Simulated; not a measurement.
Frontier orbitals of CH7Al2NSi (`[NH2][Al]1[CH2][Al]1[SiH3]`).

Total charge 0; spin multiplicity 1. All single points use the PBE0-D4/def2-TZVP geometry. It is one conformer, not always the lowest. Basis def2-TZVPP.

```csv
functional,HOMO (eV),LUMO (eV),gap (eV)
LDA (SPW92),-4.71,-2.84,1.87
PBE,-4.62,-2.67,1.95
PBE0,-5.47,-1.95,3.52
HSE06 (plane-wave form),-5.09,-2.32,2.77
ωB97M-V,-7.28,-0.25,7.03
HF,-7.34,0.84,8.18
```

Against PBE, PBE0 changes HOMO and LUMO by −0.85 and +0.72 eV, ωB97M-V by −2.66 and +2.42 eV. A gap of 1.94 eV thus becomes 7.02 eV for the same molecule, so an orbital gap means little without its functional.

Wall-clock time of a run on this molecule: PBE0-D4/def2-TZVP vibrational analysis, 3.6 min. It ran on 4 threads (processor not recorded). Development build of the program.
